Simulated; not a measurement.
```yaml
crystal:
  periodic: [false, false, false]
  atoms:
    - {symbol: Ge, position_ang: [-0.608157, 0.023280, -0.432260]}
    - {symbol: C, position_ang: [-0.647629, 0.045652, 1.565941]}
    - {symbol: F, position_ang: [-1.896598, 0.151898, 2.029358]}
    - {symbol: F, position_ang: [0.065794, 1.083391, 2.028431]}
    - {symbol: F, position_ang: [-0.109738, -1.082042, 2.052850]}
    - {symbol: C, position_ang: [1.262830, -0.068608, -1.128788]}
    - {symbol: F, position_ang: [1.886227, -1.146745, -0.629894]}
    - {symbol: F, position_ang: [1.950401, 1.020920, -0.757690]}
    - {symbol: F, position_ang: [1.285334, -0.147653, -2.462478]}
    - {symbol: Cl, position_ang: [-1.515513, 1.817280, -1.151586]}
    - {symbol: Cl, position_ang: [-1.672950, -1.697374, -1.113873]}
basis:
  gaussian: {orbitals: def2-TZVP, initial_orbitals: start.molden}
total_charge: 1
magnetization: {spin_polarized: true, initial_magnetization: 1}
hamiltonian: {xc: {name: wB97M-V}}
scf: {omitted_lower_state_checks: [starts]}
output: {orbitals: {seedname: orbitals}}
```

The file start.molden holds the orbitals of an earlier run on this structure, at another level or in another basis.

```sh
$ dft run in.yaml --threads 4 --pin off --events-out ev --progress --plain --max-ram 6963MiB
```

(1) Does this run fit into the memory that it is given?

Answers

(1) No. It has 370 basis functions, and the program plans for 8 GiB where 7 GiB are given.

Timing: the wB97M-V/def2-TZVP single point behind this (11 atoms in its input) lasted 6 s of wall time on 4 threads of Arm Neoverse V2. The host was shared, and the program was a development build.
